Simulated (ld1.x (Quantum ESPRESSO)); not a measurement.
**radium TM: all-electron and pseudo phase curves**

ld1.x (Quantum ESPRESSO) 7.5 input, shortened:

```
&input
   title='Ra', zed=88., rel=1, dft='PBE', iswitch=3,
   config='[Rn] 6d0 7s2 7p0'
 /
 &inputp
   pseudotype=2, tm=.true., lloc=-1, rcloc=3.65,
   nlcc=.true., new_core_ps=.true., rcore=1.38
 /
3
6S  1  0   2.00   0.00  2.95  2.95  0.0
6P  2  1   6.00   0.00  3.55  3.55  0.0
6D  3  2   0.00   0.00  4.05  4.05  0.0
 &test
   configts(1)='6s2 6p6 6d0 7s2 7p0'
 /
```

Occupied shells without a wave of their own: 7s. They enter only through the test configuration that unscreens the potential, and ld1.x also counts them in the model core charge.

The phase is arctan(r·u′/u) with u = r·R(r), unwrapped; energies in Ry, scanned from -5 to 5 Ry. A pole is an energy at which the radial function vanishes at the test radius. The pseudo phase is shifted by a multiple of π to meet the all-electron one at the reference energy, and phase errors are pseudo minus all-electron; the curves can meet again beyond the range given. Levels narrower than the energy grid can be missing from the lists of poles. n/a: not evaluated, since a narrow level or a reset projector energy made the automatic matching unsafe.

Problem. For each channel, where are the poles, and over which energies does the pseudopotential scatter like the atom?

Solution.

```tsv
channel	radius (bohr)	reference energy (Ry)	poles, all-electron	poles, pseudo	unbroken range about the reference energy with phases within 0.05 rad	phase error 1 Ry above the reference energy (rad)
s	4.39	-2.57	0.56, 3.97	0.14, 2.35	n/a	n/a
p	4.39	-1.22	-1.19, 1.39	-1.19, 1.27, 4.31	below 0.0	-0.008
d	4.39	-0.10	0.26, 2.79	0.26, 2.64	below 1.1	-0.015
```

The potential misses its own reference levels by up to 0.9 eV. ld1.x takes every shell without a wave as core, so the model core holds the 7s electrons as well and exchange and correlation see them twice. This cancels in the reference configuration, but the file is broken for other ones, and its errors say nothing about a proper core correction.

Phases in the s channel:

```
E (Ry)  all-electron   pseudo
 -5.00         1.464    1.464
 -4.48         1.457    1.457
 -3.96         1.448    1.448
 -3.44         1.438    1.438
 -2.92         1.422    1.422
 -2.40        -1.729   -1.729
 -1.88        -1.762   -1.762
 -1.36        -1.813   -1.815
 -0.84        -1.940   -1.958
 -0.32        -2.909   -3.749
  0.20        -4.560   -4.743
  0.72        -4.753   -5.020
  1.24        -4.878   -7.151
  1.76        -5.185   -7.733
  2.28        -7.232   -7.844
  2.80        -7.687   -7.916
  3.32        -7.790   -8.012
  3.84        -7.843   -8.376
  4.36        -7.885  -10.582
  4.88        -7.930  -10.862
```

Cost: the calculation behind this took 2.6 s of wall time on one thread (processor not recorded).
